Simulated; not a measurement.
`COc1ccc(-c2sc(-c3sc(-c4sc(-c5sc(-c6sc(-c7sc(-c8ccc(C(F)=C(F)F)cc8)c8c7OCCO8)c7c6OCCO7)c6c5OCCO6)c5c4OCCO5)c4c3OCCO4)c3c2OCCO3)cc1`, relaxed as a singlet with RKS r2SCAN-D4/def2-SVP, starting from the GFN2-xTB geometry. Force threshold 0.03 eV/Å.

Single mean-field runs in def2-SVP are fitted with def2-universal-jkfit.

Start:

```xyz
108

C     3.739   11.096   11.040
O     4.490   11.394    9.889
C     4.160   10.781    8.718
C     4.976   11.072    7.622
C     4.745   10.491    6.397
C     3.679    9.601    6.218
C     3.430    8.961    4.948
S     2.191    7.741    4.785
C     2.563    7.454    3.112
C     1.894    6.480    2.313
S     1.265    4.985    2.970
C     0.856    4.385    1.388
C     0.280    3.119    1.117
S     0.128    2.554   -0.528
C    -0.599    1.062   -0.006
C    -0.937    0.033   -0.919
S    -1.812   -1.392   -0.443
C    -1.685   -2.075   -2.044
C    -2.207   -3.379   -2.329
S    -1.259   -4.614   -3.106
C    -2.527   -5.793   -2.915
C    -2.365   -7.184   -3.276
S    -2.831   -7.849   -4.806
C    -2.365   -9.466   -4.338
C    -2.577  -10.578   -5.231
C    -2.366  -11.902   -4.827
C    -2.614  -12.953   -5.683
C    -3.086  -12.719   -6.978
C    -3.385  -13.796   -7.910
F    -4.083  -13.439   -9.014
C    -3.055  -15.089   -7.841
F    -2.353  -15.655   -6.866
F    -3.387  -16.000   -8.749
C    -3.297  -11.397   -7.387
C    -3.038  -10.352   -6.532
C    -1.857   -9.453   -3.058
C    -1.867   -8.165   -2.461
O    -1.449   -7.932   -1.183
C    -1.359   -9.129   -0.437
C    -0.630  -10.202   -1.245
O    -1.372  -10.548   -2.400
C    -3.617   -5.237   -2.303
C    -3.435   -3.871   -1.967
O    -4.414   -3.122   -1.379
C    -5.679   -3.744   -1.491
C    -5.583   -5.221   -1.106
O    -4.763   -5.924   -2.021
C    -1.001   -1.228   -2.882
C    -0.594   -0.031   -2.253
O     0.098    0.953   -2.898
C     0.645    0.489   -4.116
C    -0.395   -0.316   -4.900
O    -0.760   -1.488   -4.201
C    -0.727    1.033    1.369
C    -0.215    2.182    2.002
O    -0.210    2.341    3.360
C    -0.445    1.117    4.029
C    -1.603    0.352    3.382
O    -1.288   -0.009    2.052
C     1.174    5.322    0.426
C     1.740    6.505    0.941
O     2.038    7.570    0.141
C     2.151    7.187   -1.214
C     0.964    6.318   -1.639
O     0.942    5.112   -0.902
C     3.605    8.267    2.718
C     4.077    9.123    3.742
O     5.090   10.020    3.519
C     5.349   10.203    2.142
C     5.429    8.851    1.435
O     4.181    8.195    1.483
C     2.862    9.330    7.315
C     3.095    9.903    8.549
H     4.188   11.676   11.845
H     2.691   11.392   10.928
H     3.790   10.031   11.290
H     5.795   11.760    7.766
H     5.394   10.719    5.568
H    -2.014  -12.099   -3.828
H    -2.453  -13.960   -5.335
H    -3.666  -11.195   -8.381
H    -3.196   -9.337   -6.861
H    -0.815   -8.883    0.476
H    -2.365   -9.489   -0.182
H     0.359   -9.827   -1.538
H    -0.520  -11.121   -0.670
H    -6.348   -3.204   -0.820
H    -6.047   -3.664   -2.524
H    -5.161   -5.298   -0.095
H    -6.562   -5.701   -1.138
H     1.517   -0.147   -3.914
H     0.952    1.374   -4.674
H     0.004   -0.645   -5.859
H    -1.283    0.310   -5.062
H     0.459    0.493    3.994
H    -0.678    1.374    5.063
H    -1.801   -0.578    3.915
H    -2.502    0.983    3.392
H     3.082    6.626   -1.366
H     2.180    8.113   -1.790
H     1.039    6.032   -2.688
H     0.030    6.873   -1.471
H     6.297   10.740    2.075
H     4.547   10.801    1.687
H     5.674    8.973    0.379
H     6.196    8.233    1.924
H     2.028    8.654    7.196
H     2.439    9.658    9.369
```

```tsv
step	energy (eV)	largest force component (eV/Å)	SCF passes
1	-153091.0625	1.147	24
2	-153091.3760	0.517	21
3	-153091.4402	0.133	22
4	-153091.4547	0.093	22
5	-153091.4680	0.096	21
6	-153091.4846	0.084	21
7	-153091.4937	0.099	21
8	-153091.5057	0.151	21
9	-153091.5168	0.173	20
10	-153091.5286	0.157	20
11	-153091.5406	0.143	20
14	-153091.5867	0.157	20
17	-153091.6488	0.156	20
20	-153091.7068	0.103	20
23	-153091.7458	0.128	20
26	-153091.7699	0.197	21
29	-153091.7897	0.279	21
32	-153091.8069	0.271	21
35	-153091.8217	0.071	21
38	-153091.8296	0.100	21
41	-153091.8359	0.081	21
44	-153091.8407	0.072	21
47	-153091.8443	0.140	21
50	-153091.8480	0.097	21
53	-153091.8515	0.041	21
56	-153091.8535	0.024	21
59	-153091.8544	0.014	21
```

Force components are those of the run's own axes.

End:

Cartesian coordinates in Å:
```
C 0.591 12.756 9.602
O 1.821 12.829 8.918
C 2.020 11.991 7.870
C 3.261 12.093 7.218
C 3.564 11.278 6.136
C 2.633 10.326 5.653
C 2.940 9.462 4.522
S 1.910 8.106 4.122
C 2.898 7.614 2.764
C 2.569 6.452 1.991
S 1.836 5.050 2.748
C 1.763 4.163 1.235
C 1.210 2.851 1.137
S 1.160 1.951 -0.371
C 0.391 0.564 0.388
C 0.042 -0.614 -0.336
S -0.726 -2.000 0.425
C -0.764 -2.907 -1.080
C -1.319 -4.218 -1.178
S -1.362 -5.118 -2.683
C -2.180 -6.482 -1.945
C -2.528 -7.636 -2.720
S -3.014 -7.489 -4.392
C -3.217 -9.217 -4.598
C -3.605 -9.773 -5.881
C -3.978 -11.132 -6.021
C -4.343 -11.658 -7.253
C -4.358 -10.854 -8.413
C -4.728 -11.343 -9.733
F -4.745 -10.422 -10.720
C -5.049 -12.593 -10.126
F -5.085 -13.644 -9.329
F -5.366 -12.906 -11.363
C -3.995 -9.497 -8.279
C -3.627 -8.975 -7.047
C -2.940 -9.854 -3.391
C -2.543 -8.974 -2.344
O -2.152 -9.419 -1.123
C -2.593 -10.746 -0.870
C -2.280 -11.639 -2.054
O -2.990 -11.203 -3.212
C -2.396 -6.237 -0.593
C -1.901 -4.978 -0.167
O -2.015 -4.537 1.116
C -2.989 -5.269 1.854
C -2.832 -6.758 1.612
O -3.062 -7.073 0.243
C -0.204 -2.147 -2.102
C 0.244 -0.872 -1.690
O 0.824 0.015 -2.544
C 1.249 -0.606 -3.754
C 0.165 -1.519 -4.296
O -0.093 -2.585 -3.385
C 0.193 0.819 1.743
C 0.651 2.089 2.159
O 0.552 2.521 3.446
C 0.289 1.454 4.352
C -0.805 0.552 3.810
O -0.389 -0.068 2.596
C 2.311 4.938 0.217
C 2.751 6.222 0.633
O 3.239 7.138 -0.243
C 3.652 6.540 -1.465
C 2.589 5.591 -1.986
O 2.390 4.514 -1.074
C 3.977 8.479 2.636
C 3.990 9.520 3.612
O 4.970 10.468 3.633
C 5.717 10.506 2.421
C 6.112 9.105 2.003
O 4.958 8.329 1.709
C 1.393 10.241 6.318
C 1.082 11.052 7.411
H 0.637 13.504 10.405
H -0.261 12.990 8.938
H 0.430 11.757 10.049
H 3.982 12.825 7.591
H 4.537 11.368 5.652
H -3.986 -11.776 -5.142
H -4.628 -12.710 -7.309
H -3.999 -8.853 -9.161
H -3.339 -7.921 -6.987
H -2.063 -11.090 0.030
H -3.682 -10.750 -0.670
H -1.193 -11.624 -2.257
H -2.596 -12.675 -1.866
H -2.833 -5.022 2.914
H -4.004 -4.944 1.554
H -1.814 -7.081 1.904
H -3.570 -7.328 2.195
H 2.173 -1.188 -3.569
H 1.471 0.204 -4.463
H 0.478 -1.983 -5.242
H -0.763 -0.942 -4.465
H 1.213 0.867 4.515
H -0.016 1.915 5.302
H -1.031 -0.259 4.517
H -1.723 1.143 3.631
H 4.603 5.993 -1.312
H 3.824 7.361 -2.176
H 2.894 5.141 -2.942
H 1.637 6.136 -2.131
H 6.603 11.128 2.617
H 5.113 10.980 1.623
H 6.723 9.123 1.088
H 6.696 8.625 2.814
H 0.640 9.527 5.970
H 0.106 10.946 7.889
```

By distances, no bond broke or formed. The bond that changes most is C21–C42, from 1.37 to 1.39 Å (atoms count from 1).

The force fell under the threshold at step 56, but the optimiser went on. No frequencies were taken in this run, so the end may be a saddle point.

Hardware: 11 threads of AMD EPYC 7R13 on a shared host and a whole NVIDIA H100 80GB HBM3. Wall time 6.4 min, peak host memory 1.9 GiB.
